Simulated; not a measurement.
One composition, many first guesses: Cl2H2OSi2. Multiplicity 1 throughout.

Level of theory: PBE0/def2-TZVP, restricted as run.

|  | start | first stationary point | final structure | point group | ΔE (kcal/mol) |
|---|---|---|---|---|---|
| A | O=[Si](Cl)[SiH2]Cl | very flat minimum | same bonds | Cs | 19.2 |
| B | Cl[Si@@H]1O[Si@@H]1Cl | minimum | same bonds | Cs | 0.0 |
| C | Cl[Si]1(Cl)O[SiH2]1 | minimum | same bonds | Cs | 1.3 |

ΔE is the electronic energy of the final structure above the lowest one found. Bonds are judged by distance (1.2 times the sum of covalent radii, 1.32 for bridging hydrogen, 1.5 where pieces are held stiffly; atoms across a flat four-ring of two O, N, S or halogen bridges, and doubly bridged s-block atoms, are not joined). An optimiser finds the nearest stationary point, so a lower structure may exist. Each isomer stands in the conformation that its start led to.
